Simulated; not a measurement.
Compare A (`NC1=C[SiH2]C1`) with its isomer B (`C=C[SiH]1CN1`).

Program: an electronic-structure code. Geometries: PBE0-D4/def2-TZVP. ΔE: electronic, gas phase. CCSD(T)/CBS adds triple-zeta CCSD(T) − MP2 to the extrapolated MP2 energy (def2 sets, frozen cores). Functionals use def2-TZVPP. B3LYP here is the variant with VWN-RPA as its local correlation; programs differ in this. One conformer a species, not always the lowest.

Question: Which isomer does CCSD(T)/CBS put lower? Give the gap. (An estimate is asked.)

Answer: The calculation gave: A, by 62.8 kJ/mol.

Question: Give E(B) − E(A) in kJ/mol with B3LYP, B3LYP-D4, CCSD(T)/def2-TZVPP, MP2/def2-TZVPP, PBE-D4, ωB97M-V, CCSD/def2-TZVPP. (An estimate is asked.)

Answer: The calculation gave: B3LYP 61.3, B3LYP-D4 62.4, CCSD(T)/def2-TZVPP 63.1, MP2/def2-TZVPP 70.2, PBE-D4 70.9, ωB97M-V 67.5, CCSD/def2-TZVPP 63.7. None reverses the order clearly.

Largest T1 diagnostic: 0.012.

From PBE to PBE0 (25 % exact exchange), in def2-TZVPP and without D4, E(B) − E(A) moves by +7.4 kJ/mol.

Wall times of runs on species here (12 atoms): PBE-D4/def2-TZVPP single point (2 runs), 2.1 to 2.6 s each; PBE0-D4/def2-TZVP vibrational analysis, 2.8 min. They ran on 4 threads of Arm Neoverse V2 or Intel Xeon Platinum 8488C. The hosts were shared, and the program was a development build.
